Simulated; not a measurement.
Species: Mt. Configuration: [Rn] 5f14 6d5 7s2 7p2 (a chosen configuration; the ground configuration is not known).

All-electron calculation, scalar-relativistic Kohn-Sham, r2SCAN, spin-polarised, spherical densities, finite nucleus; open shells are filled with parallel spins first (spin-orbit coupling, left out, can overturn this in heavy ions); meta-GGA in the generalised Kohn-Sham scheme; Fermi nuclear charge, rms radius 6.02 fm (estimated from 0.836 A^(1/3) + 0.57 fm). Program: a radial shooting solver on a logarithmic mesh with Libxc functionals.

Energy parts (hartree):
| part | energy |
|---|---|
| total | -43594.5965 |
| kinetic | 56391.8162 |
| electron-nucleus | -114986.1475 |
| Hartree | 15646.8742 |
| exchange-correlation | -647.1394 |

Orbitals (lengths in bohr, moments of r in powers of bohr; r(max) is where P^2 peaks):
orbital	occ.	eigenvalue (hartree)	r(max)
1s up	1	-6565.544	0.005667
1s down	1	-6565.544	0.005667
2s up	1	-1320.446	0.03617
2s down	1	-1320.437	0.03617
2p up	3	-1011.269	0.03305
2p down	3	-1011.260	0.03305
3s up	1	-351.9045	0.1042
3s down	1	-351.9031	0.1042
3p up	3	-268.8753	0.1118
3p down	3	-268.8737	0.1118
3d up	5	-215.3149	0.09258
3d down	5	-215.3096	0.09258
4s up	1	-99.30273	0.2311
4s down	1	-99.29662	0.2311
4p up	3	-72.35066	0.2561
4p down	3	-72.34655	0.2561
4d up	5	-51.86163	0.2588
4d down	5	-51.85576	0.2588
4f up	7	-32.42826	0.2192
4f down	7	-32.42196	0.2192
5s up	1	-25.11886	0.4637
5s down	1	-25.09932	0.4637
5p up	3	-16.29791	0.5269
5p down	3	-16.28245	0.5270
5d up	5	-8.93398	0.5806
5d down	5	-8.92109	0.5808
6s up	1	-4.48437	0.9355
6s down	1	-4.42580	0.9318
6p up	3	-2.22199	1.136
5f up	7	-2.15865	0.6533
5f down	7	-2.13156	0.6529
6p down	3	-2.09719	1.125
7s up	1	-0.50659	2.174
6d up	5	-0.49287	1.499
7s down	1	-0.36941	2.235
6d down	0	-0.32748	1.482
7p up	2	-0.13996	3.107
7p down	0	-0.03812	3.098

The highest occupied level is 7p up at -3.808 eV. The configuration is held as typed, so some empty levels lie below it. The density falls to 0.001 e/bohr^3 at r = 5.06 bohr. The electron density at the nucleus is 3.074e+07 e/bohr^3 (large components only). Summed over all electrons, <r^2> = 97.96 bohr^2, which gives a Langevin (diamagnetic) susceptibility term of -77.6 x 10^-6 cm^3/mol.

Time and hardware: the calculation behind this took 0.32 s of wall time on one thread (processor not recorded).
